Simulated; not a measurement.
C₂H₄F₂Ge (`F/C=[CH]\[GeH2][F]`) at its PBE0-D4/def2-TZVP geometry, where that method's forces vanish. The species carries charge 0 and has multiplicity 1.

```xyz
9

F     1.0955    1.6556   -0.7806
C     0.7086    1.3510    0.4670
C     0.0259    0.2543    0.7256
Ge   -0.4850   -1.0147   -0.6346
F    -1.3448   -2.2532    0.2433
H     1.0287    2.1050    1.1783
H    -0.2561    0.0666    1.7551
H    -1.4804   -0.4500   -1.6560
H     0.7076   -1.7147   -1.2982
```

Q: What forces (eV/Å) does r2SCAN-D4/def2-TZVPP give on these atoms? (Best estimate.)

A: Computed: 
```
F1   0.092  0.066 -0.324
C2   0.004  0.100  0.325
C3  -0.122 -0.204  0.018
Ge4  0.022  0.025 -0.046
F5  -0.003 -0.003  0.006
H6   0.013  0.016 -0.019
H7   0.001  0.000 -0.008
H8   0.031 -0.020  0.029
H9  -0.038  0.021  0.018
```

Wall-clock times of runs on this molecule (9 atoms): PBE0-D4/def2-TZVPP single point, 3.3 s; PBE0-D4/def2-TZVP relaxation, 3.6 min. They ran on 4 threads of Arm Neoverse V1. The hosts were shared with other jobs. The program was a development build.
